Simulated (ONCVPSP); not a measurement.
# What one change does to a pseudopotential (At (Z = 85), ONCV)

ONCVPSP 4.0.1 input, shortened (lines: element, Z, core and valence counts, functional; n l f; lmax; l rc ep ncon nbas qcut; lloc lpopt rc5 dvloc0; l nproj debl; icmod fcfact rcfact), BLYP, fully relativistic:

```
  At 85.00   10    5  -106131      upf
    1    0    2.00
    2    0    2.00
    2    1    6.00
    3    0    2.00
    3    1    6.00
    3    2   10.00
    4    0    2.00
    4    1    6.00
    4    2   10.00
    4    3   14.00
    5    0    2.00
    5    1    6.00
    5    2   10.00
    6    0    2.00
    6    1    4.50
    2
    0    1.30    0.00    3    7    9.60
    1    1.25    0.00    4    7   11.90
    2    1.20    0.00    5    8    8.30
    4    3    1.00    1.00
    0    2    2.80
    1    2    3.90
    2    2    0.70
    0    0.00    0.00
```

Open shells are filled in proportion to 2j + 1.

In the d channel the program set the typed energies aside and used -1.539, 0.250 Ha (j = l + 1/2; the other j can differ).

All-electron outer shells of the reference configuration (BLYP, scalar-relativistic, ld1.x):

```tsv
shell	level (eV)	outermost node (bohr)	outermost maximum (bohr)
4d	-492.72	0.18	0.37
4f	-198.58	–	0.33
5s	-190.68	0.43	0.74
5p	-120.91	0.46	0.81
5d	-43.70	0.49	0.97
6s	-23.36	0.93	1.70
6p	-10.29	1.07	2.13
```

Change: s: qcut 8.1; p: qcut 10.1; d: qcut 7.

Cutoffs: the cutoffs (Ha) at which the residual kinetic energy of the hardest occupied pseudo-wave falls to 1 and 0.1 mHa per electron; they do not see the model core or the augmentation charge, which bear on the density cutoff. Errors are all-electron minus pseudo energies relative to the spin-unpolarised reference configuration.

Problem. What does the change do?

Solution. The potential gets softer (49 Ha and 138 Ha → 42 Ha and 129 Ha); the errors of the 4 common tests hardly move; neither file shows a bound ghost.

```csv
quantity,base,changed
"cutoff, loose",49 Ha,42 Ha
"cutoff, tight",138 Ha,129 Ha
loose cutoff by channel,"s 35 Ha, p 49 Ha, d 41 Ha","s 29 Ha, p 42 Ha, d 42 Ha"
bound ghosts,none,none
GHOST(+) flags under 300 eV,none,s at 238.4 eV
"error for 5s2 5p6 5d10 6s2 6p5, meV [ΔE -4.30 eV]",-0.4,-0.4
"error for 5s2 5p6 5d10 6s2 6p4, meV [ΔE 6.25 eV]",+0.5,+0.5
"error for 5s2 5p6 5d10 6s2 6p3, meV [ΔE 25.06 eV]",+1.6,+1.6
"error for 5s2 5p6 5d9 6s2 6p5, meV [ΔE 41.57 eV]",+4.9,+5.6
s: phases at 1.32 bohr within 0.05 rad from the reference energy up to (Ha; the scan ends near 5),to the end of the scan,to the end of the scan
p3/2: phases at 1.27 bohr within 0.05 rad from the reference energy up to (Ha; the scan ends near 5),to the end of the scan,to the end of the scan
p1/2: phases at 1.27 bohr within 0.05 rad from the reference energy up to (Ha; the scan ends near 5),to the end of the scan,to the end of the scan
d5/2: phases at 1.22 bohr within 0.05 rad from the reference energy up to (Ha; the scan ends near 5),to the end of the scan,to the end of the scan
d3/2: phases at 1.22 bohr within 0.05 rad from the reference energy up to (Ha; the scan ends near 5),to the end of the scan,to the end of the scan
```

Run times: of two timed runs behind this, the shorter needed 4.9 s of wall time and the longer 5 s, on one thread (processor not recorded).
